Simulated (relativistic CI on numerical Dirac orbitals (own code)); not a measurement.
Calculated at this level of theory: Dirac-Coulomb-Breit CI, KLI orbitals optimised for each configuration, a model potential for QED, unscaled Slater integrals (own radial code, finite nucleus).

The strongest absorption lines from the ground level of an ion, among the configurations computed and to levels below about 785 eV (vacuum wavelength in nm, gf): 1.5809 (0.34), 3.4292 (0.24), 3.4453 (6), 3.4579 (11), 3.4690 (8.1), 4.2390 (0.47), 4.2556 (0.57), 4.2968 (0.27).

Task: Which ion is it?
A. Ra43+
B. Hg35+
C. Ra41+
D. Ra45+

Result: A. Ra43+ has 45 electrons and the ground level 4s²4p⁶4d⁹ ²D5/2; the strongest line goes to 4s²4p⁶4d⁸4f ²F°7/2. The pattern of lines fixes the number of electrons, and along that sequence the line energies rise steadily with the charge (about as its square where n changes within one kind of shell, about linearly where n is kept but much faster in heavy ions where fine structure, which grows about as Z⁴, sets the gap, and irregularly where shells cross), which fixes Z. Configurations outside the model, such as inner-shell arrays, can give stronger lines. At this charge energies of transitions that change n are usually good to better than 1 %, and those within a shell (Δn = 0) to a few per cent.

LS names give the leading component of a level, which can be under half, so a name can repeat, a term be missing and a line seem to break the LS rules.

Run time: the calculation behind this needed 0.56 s of wall time on one thread of Intel Xeon 6975P-C (Granite Rapids). The host was shared with other jobs, which can slow a run.
